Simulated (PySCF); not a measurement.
Ga(OCMe2)Et3, C₉H₂₁GaO.
Structure used (PBE0-D3(BJ)/def2-SVP), in Å, numbered top down from 1:
```xyz
32
C9H21GaO angstrom
Ga    -0.2501    0.1985   -0.8544
O     -0.1508    0.0899    1.3165
C      0.3838   -0.7162    2.0637
C      0.2788   -0.5384    3.5448
C      1.1673   -1.8781    1.5397
H     -0.3113   -1.3702    3.9634
H      1.2766   -0.5938    4.0077
H     -0.2063    0.4154    3.7833
H      2.1727   -1.5092    1.2755
H      0.7114   -2.2602    0.6161
H      1.2782   -2.6783    2.2827
C      1.7086    0.4284   -1.2063
C      1.9895    0.9944   -2.5977
H      2.2411   -0.5313   -1.0817
H      2.1182    1.1107   -0.4395
H      3.0656    1.1514   -2.7907
H      1.6194    0.3272   -3.3945
H      1.4938    1.9683   -2.7475
C     -1.3741    1.8423   -0.9144
C     -0.7053    3.0659   -0.2954
H     -2.3370    1.6366   -0.4147
H     -1.6323    2.0422   -1.9706
H     -1.3345    3.9726   -0.3385
H     -0.4606    2.8951    0.7663
H      0.2445    3.3103   -0.8005
C     -1.1368   -1.5550   -1.2545
C     -2.2844   -1.9357   -0.3243
H     -0.3955   -2.3731   -1.3096
H     -1.5209   -1.4576   -2.2867
H     -2.8035   -2.8599   -0.6342
H     -1.9432   -2.0992    0.7128
H     -3.0469   -1.1410   -0.2750
```

Method used: PySCF 2.14.0, density-fitted response routines, TDDFT PBE0/def2-SVPD, vertical, gas phase, core orbitals frozen in the response. The PBE0/def2-SVPD calculation is non-relativistic and has no spin–orbit coupling, an omission that weighs most on gallium.

Frontier orbitals with the atoms that hold most of them (Löwdin shares over 4%, at most four atoms; ? is withheld):

```tsv
orbital	ε (eV)	atoms
LUMO+2	0.61	Ga1 27%, C13 10%, H17 6%, C4 5%
LUMO+1	0.03	C4 18%, C5 12%, Ga1 11%, H6 8%
LUMO	-1.64	C3 41%, O2 30%, C5 7%, C4 7%
HOMO	-6.14	?
HOMO-1	-6.27	?
HOMO-2	-8.22	O2 29%, C26 8%, Ga1 8%, C19 8%
HOMO-3	-8.76	C19 26%, C20 22%, H21 11%, H22 10%
```

Which atoms hold the HOMO-1, and with what shares?

C26 (bonded to C, Ga and 2 H) 28%; C12 (bonded to C, Ga and 2 H) 18%; Ga1 (bonded to 3 C and O) 17%; C27 (bonded to C and 3 H) 8%. By element: carbon 54% or more, gallium 17%.

Which atoms hold the HOMO, and with what shares?

C19 (bonded to C, Ga and 2 H) 31%; Ga1 (bonded to 3 C and O) 18%; C12 (bonded to C, Ga and 2 H) 15%; C20 (bonded to C and 3 H) 7%. By element: carbon 53% or more, gallium 18%.

How does S1 compare with the orbital gap of 4.50 eV?

S1 is at 3.54 eV (f = 0.0028), 0.96 eV below the gap, made of HOMO→LUMO (99%). 

Give energy, strength and leading configuration of S1, S2, S3, S4 and S5, and follow the Löwdin shares of the leading atoms from the occupied to the empty orbital.

- S1 (3.54 eV, f 0.0028), HOMO→LUMO (99%): C19 31% → at most 8%, Ga1 18% → at most 8%, C3 at most 8% → 41%, O2 at most 8% → 30%
- S2 (3.67 eV, f 0.017), HOMO-1→LUMO (100%): C26 28% → at most 8%, C12 18% → at most 8%, C3 at most 8% → 41%, O2 at most 8% → 30%
- S3 (4.69 eV, f 0.0002), HOMO-2→LUMO (80%): O2 29% → 30%, C26 8% → at most 8%, C3 at most 8% → 41%
- S4 (5.42 eV, f 0.010), HOMO→LUMO+1 (92%): C19 31% → at most 8%, Ga1 18% → 11%, C4 at most 8% → 18%, C5 at most 8% → 12%
- S5 (5.49 eV, f 0.0047), HOMO-1→LUMO+1 (93%): C26 28% → at most 8%, C12 18% → at most 8%, C4 at most 8% → 18%, C5 at most 8% → 12%

One conformer stands for the species.

The TDDFT PBE0/def2-SVPD run behind this (32 atoms in its input) took 1.9 min (wall time) on 2 threads of AMD EPYC 9R45, with a peak memory of 3.3 GiB. The host was shared with other jobs, which can slow a run.
